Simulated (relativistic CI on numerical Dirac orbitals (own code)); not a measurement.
# U4+: q coefficients

Calculated at this level of theory: Dirac-Coulomb-Breit CI, orbitals from a KLI potential per configuration, valence Slater integrals scaled by 0.85, P86 correlation energy added to each configuration, derivatives by finite differences, QED left out (own radial code, finite nucleus).

Configuration list (outside the closed core [Xe] 4f14 5d10 6s2): 5f2 6p6, 5f 6p6 6d, 6p6 6d2, 5f 6p6 7s, 5f 6p6 7p, 6p6 6d 7s, 5f3 6p5, 5f 6p6 7d. Levels of other configurations are missing.

With x = (α/α₀)² − 1 an excitation energy changes as ω = ω₀ + qx; K = 2q/ω₀ is the relative enhancement. Terms are leading LS components, so labels can repeat.

Lowest level 5f2 6p6 3H_4.

| Level | ω₀ (cm⁻¹) | q (cm⁻¹) | K |
| --- | --- | --- | --- |
| 5f2 6p6 3F_2 | 4220.2 | -167.2 | -0.0793 |
| 5f2 6p6 3H_5 | 5698.4 | 4096 | 1.44 |
| 5f2 6p6 3F_3 | 8579.8 | 3487 | 0.813 |
| 5f2 6p6 3F_4 | 8873.4 | 3315 | 0.747 |
| 5f2 6p6 3H_6 | 10782.9 | 6969 | 1.29 |
| 5f2 6p6 3F_4 | 15599.4 | 7582 | 0.972 |
| 5f2 6p6 1D_2 | 16487.8 | 1905 | 0.231 |
| 5f2 6p6 3P_0 | 17637.4 | -825 | -0.0935 |
| 5f2 6p6 3P_1 | 19951.1 | 1733 | 0.174 |
| 5f2 6p6 1I_6 | 22034.2 | 3701 | 0.336 |
| 5f2 6p6 3P_2 | 24285.4 | 5576 | 0.459 |
| 5f2 6p6 1S_0 | 45121.8 | -379.3 | -0.0168 |
| 5f 6p6 6d 3H°_4 | 57863.4 | -50660 | -1.75 |

At this charge configurations can still be misplaced by up to about 7 % of their energy. Levels and lines within the n = 5 or 6 shells can be off by up to 10 % or somewhat more, and those that change n by about 2 %, since core polarisation is missing. Levels that differ in their count of f electrons can be misplaced by several ten thousand cm⁻¹, since the correlation energy of f electrons is missing or only estimated; rates across such gaps can be off by orders of magnitude.
